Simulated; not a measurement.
`C[O][In]([OH])[F]` + H–F → `C[O][In]([F])[F]` + H₂O at 500 K and 1 bar (ligand exchange at the In–O bond).

Gas-phase electronic energies from the program, PBE0-D4/def2-TZVP geometries. CBS: MP2 limit from def2 TZ/QZ plus the TZ coupled-cluster correction, frozen cores. This one scheme is used for every species. def2 core potentials past Kr. For In outer-core shells are correlated without core-valence functions, which leaves a few kJ/mol of doubt a bond. Each species was taken in one conformer, which may not be the lowest.

```csv
species,CCSD(T)/CBS energy (Eh),H − E (kJ/mol),S (J/(mol·K))
`C[O][In]([OH])[F]`,-480.45674,195.3,448.5
H–F,-100.39570,39.4,188.7
`C[O][In]([F])[F]`,-504.48097,161.9,438.0
H₂O,-76.37941,73.2,206.3
```

H − E and S are ideal-gas, rigid-rotor, harmonic terms from PBE0-D4/def2-TZVP, for one conformer and one mirror image of each species. 1 Eh = 2625.50 kJ/mol, R = 8.31446 J/(mol·K).

By hand: ΔE, ΔH, ΔS and ΔG.

ΔE = (-504.48097) + (-76.37941) − (-480.45674) − (-100.39570) = -0.00794 Eh = -20.8 kJ/mol. Δ(H − E) = 161.9 + 73.2 − 195.3 − 39.4 = 0.4, so ΔH = -20.4 kJ/mol. ΔS = 438.0 + 206.3 − 448.5 − 188.7 = 7.1 J/(mol·K). ΔG = -20.4 − 500 × (7.1)/1000 = -23.9 kJ/mol.

By hand: the equilibrium constant, and the temperature at which ΔG would vanish if ΔH and ΔS stayed fixed.

log₁₀ K = −ΔG/(RT ln 10) = 2.5. ΔH and −TΔS have one sign here, so there is no such temperature.

The number of gas molecules stays the same, so ΔS is small and ΔH decides. A doubt of 5 kJ/mol in ΔE shifts log₁₀ K by 0.5 here. Other conformers and mirror images would add mixing entropy, several J/(mol·K) or more a flexible species. Modes under 60 cm⁻¹, often nearly free rotors, make the harmonic entropy too high. These are equilibria of isolated gas molecules and say nothing of rates. Largest T1 diagnostic: 0.017 (customary marks: 0.02 for closed shells, 0.045 for open ones).

ΔS is within the doubt of such terms, so its sign, and with it that verdict, could turn.

Wall times of runs on species here (2 to 9 atoms): PBE0-D4/def2-TZVP relaxation (4 runs), 0.76 s to 1.8 min each; PBE0-D4/def2-TZVP vibrational analysis (4 runs), 0.8 s to 2.9 min each. They ran on 2 to 4 threads of Arm Neoverse V1 (where recorded). Some hosts were shared, and the program was a development build.
